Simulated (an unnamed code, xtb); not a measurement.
Final energies of C5H11Si (drawn as [CH2][Si](C)(C)C=C), multiplicity 2 in kcal/mol relative to the start "all coordinates scaled by 0.88", each level at its own relaxed geometry (xtb for GFN2-xTB, else the unnamed code in def2-TZVP; the unnamed code runs unrestricted). A star marks a level that ends at another structure (bonds, symmetry or shape) than PBE0. These are local relaxations, not a global search.

GFN2-xTB has no spin polarisation.

The structure taken as zero, at PBE0/def2-TZVP:

```xyz
17

C     -0.4497    -0.6276     1.9937
Si    -0.2399    -0.2207     0.2004
C     -0.9573    -1.6154    -0.8264
C     -1.0934     1.4020    -0.1938
C      1.5901    -0.0636    -0.1694
C      2.1887     1.0435    -0.6016
H     -0.7768    -1.5997     2.3521
H     -0.2209     0.0830     2.7837
H     -0.4465    -2.5593    -0.6176
H     -0.8534    -1.4087    -1.8944
H     -2.0198    -1.7547    -0.6096
H     -2.1669     1.3210    -0.0059
H     -0.7084     2.2170     0.4241
H     -0.9555     1.6761    -1.2432
H      2.2160    -0.9432    -0.0132
H      3.2565     1.0875    -0.8011
H      1.6370     1.9630    -0.7781
```
Charge 0, spin multiplicity 2.

```csv
start,ends at PBE0 as,GFN2-xTB,PBE,PBE0
positions of Si2 and C3 exchanged,"lost C–Si, Si–C, Si–C, C–H …; formed C–C, Si–H, Si–H, Si–H … (bonds: 4 C–C, 8 C–H, 1 C–Si, 3 H–Si) (C1)",-44.6*,27.0,(withheld)
all coordinates scaled by 0.88,same bonds (C1),0.0,0.0,0.0
```

**Question.** Estimate the withheld PBE0 energies.

**Answer.** 
- positions of Si2 and C3 exchanged, PBE0: 28.0

* positions of Si2 and C3 exchanged, GFN2-xTB: lost Si–C, Si–C, Si–C, C–H …; formed C–C, Si–H, Si–H, Si–H … (bonds: 4 C–C, 8 C–H, 1 C–Si, 3 H–Si) (C1).
